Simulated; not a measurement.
A geometry optimisation was started from the structure below. Ge(CH3)3(OH), start shape: trigonal monopyramidal, O at the apex.

```xyz
15

Ge     0.0586     0.0000    -0.2694
O      0.0586     0.0000     1.5461
H     -0.8205     0.0000     1.9560
C      1.9717     0.0000    -0.2694
H      2.3355     0.0000     0.7581
H      2.3355    -0.8898    -0.7831
H      2.3355     0.8898    -0.7831
C     -0.8979     1.6568    -0.2694
H     -1.0799     1.9719    -1.2969
H     -1.8505     1.5270     0.2443
H     -0.3092     2.4168     0.2443
C     -0.8979    -1.6568    -0.2694
H     -1.0799    -1.9719    -1.2969
H     -0.3092    -2.4168     0.2443
H     -1.8505    -1.5270     0.2443
```
Charge 0, spin multiplicity 1.

Question: Describe the outcome of relaxing it with PBE0/def2-TZVP, restricted.

Answer: After 9 energy evaluations the energy has fallen by 24.9 kcal/mol and the intended bonds are there, in a shape that is tetrahedral. The end point (Cs): first-order saddle, 101i cm⁻¹. The lowest imaginary mode moves mainly H5, H6, H7. The symmetry of the start probably held the run here.
Displaced along the imaginary mode, the structure relaxes by a further 0.60 kcal/mol and now the bonds are those of the previous point, in a shape that is tetrahedral (now against before: another conformation, H–C–Ge–O torsions 57/60/63° against 0/57/63/119°). The end point (Cs): minimum.

Final geometry:
```xyz
15

Ge     0.0499    -0.0153     0.2513
O      0.1332    -0.1251     2.0428
H     -0.7320    -0.1391     2.4559
C      1.9204    -0.0067    -0.2768
H      2.4310     0.8460     0.1730
H      2.4084    -0.9211     0.0636
H      2.0187     0.0593    -1.3620
C     -0.8707     1.6388    -0.2353
H     -0.8908     1.7645    -1.3202
H     -1.9016     1.6282     0.1245
H     -0.3593     2.4966     0.2045
C     -0.9110    -1.5750    -0.4304
H     -0.9315    -1.5686    -1.5224
H     -0.4224    -2.4921    -0.0974
H     -1.9421    -1.5817    -0.0713
```

Bonds are judged by distance (1.2 times the sum of covalent radii, 1.32 for bridging hydrogen, 1.5 where pieces are held stiffly; atoms across a flat four-ring of two O, N, S or halogen bridges, and doubly bridged s-block atoms, are not joined).
